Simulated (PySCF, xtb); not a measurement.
In(Me)(OH)2(PH3) (CH₈InO₂P), SMILES P.[CH3][In]([OH])[OH] (of its parts, which are bonded in the computed structure), neutral, multiplicity 1.

GFN2-xTB run with xtb at its own geometry gives an orbital gap of 3.99 eV and a dipole moment of 2.68 D.

The structure is a stationary point at r2SCAN-D4/def2-SVP. The def2 effective core potentials stand for the cores of In; spin–orbit coupling is left out. The values are those of a single conformer.

Question: What does PBE/def2-TZVP in PySCF give? (The exact figures need the calculation; the answer reports its results.)

Answer: gap 4.52 eV (levels -5.97 and -1.45 eV), dipole 2.64 D.
